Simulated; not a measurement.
Reactions of C$_{3}$H$_{8}$F$_{3}$HfN (`CC[N](C)[Hf]([F])([F])[F]`).

Isolated molecules relaxed with PBE0-D4/def2-TZVP; ΔE leaves out vibrations. CBS: MP2 limit from def2 TZ/QZ plus the TZ coupled-cluster correction, frozen cores. This one scheme is used for every species. Functionals use def2-TZVPP. B3LYP here is the variant with VWN-RPA as its local correlation; programs differ in this. Triplets are unrestricted, without spin–orbit coupling. Elements past krypton have def2 core potentials. For Ga, Hf outer-core shells are correlated without core-valence functions, which leaves a few kJ/mol of doubt a bond. Scalar relativity is left out up to krypton. One conformer a species, not always the lowest. Close contacts that the SMILES don't draw, and that count in the energies: H···Hf 2.70 Å in `C[S][Hf]([F])([F])[F]`; H···Hf 2.73 Å in `CC[N](C)[Hf]([F])([F])[N](C)CC`.

| reaction | B3LYP-D4 (kcal/mol) | ωB97M-V (kcal/mol) | CCSD(T)/CBS(def2) (kcal/mol) |
| --- | --- | --- | --- |
| `CC[N](C)[Hf]([F])([F])[F]` + `[CH3][GaH][F]` → `[F][Hf]([F])([F])[F]` + `CC[N](C)[GaH][CH3]` | -13.4 | -13.1 | -14.0 |
| `CC[N](C)[Hf]([F])([F])[F]` + `C#C` → `C#[C][Hf]([F])([F])[F]` + `CCNC` | 8.6 | 8.0 | 8.9 |
| `CC[N](C)[Hf]([F])([F])[F]` + CH₃SH → `C[S][Hf]([F])([F])[F]` + `CCNC` | -3.4 | -4.5 | -4.0 |
| `CC[N](C)[Hf]([F])([F])[F]` + `N[SiH2]CCl` → `CN[SiH2]CCl` + `C[N](C)[Hf]([F])([F])[F]` | 9.6 | 10.7 | 11.3 |
| `CC[N](C)[Hf]([F])([F])[F]` → `C[N](C)[Hf]([F])([F])[F]` + `[CH2]` (triplet) | 103.4 | 106.0 | 105.7 |
| `CC[N](C)[Hf]([F])([F])[F]` + `C[S][AlH2]` → `C[S][Hf]([F])([F])[F]` + `CC[N](C)[AlH2]` | 1.3 | 0.7 | 1.4 |
| `CC[N](C)[Hf]([F])([F])[F]` + H₂ → `C[N](C)[Hf]([F])([F])[F]` + CH₄ | -15.8 | -15.2 | -14.5 |
| `CC[N](C)[Hf]([F])([F])[F]` + `CNC` → `C[N](C)[Hf]([F])([F])[F]` + `CCNC` | -0.4 | -0.4 | -0.3 |
| `CC[N](C)[Hf]([F])([F])[F]` + H–F → `[F][Hf]([F])([F])[F]` + `CCNC` | -27.0 | -27.5 | -24.3 |
| `CC[N](C)[Hf]([F])([F])[F]` + `CCNC` → `CC[N](C)[Hf]([F])([F])[N](C)CC` + H–F | 27.1 | 27.0 | 23.6 |

Largest T1 diagnostic: 0.016, for `C#[C][Hf]([F])([F])[F]`.

Wall-clock times of runs on species here (2 to 27 atoms): PBE0-D4/def2-TZVPP single point (20 runs), 0.05 to 13 s each on 2 to 11 threads, plus one NVIDIA H100 GPU for 4 of the runs; PBE0-D4/def2-TZVP vibrational analysis (16 runs), 0.15 s to 3.4 min each on 2 to 4 threads, plus one NVIDIA H100 GPU for 2 of the runs. They ran on various AMD EPYC, Arm Neoverse and Intel Xeon processors (where recorded). Some hosts and some GPUs were shared, so the times are rough. The program was a development build.
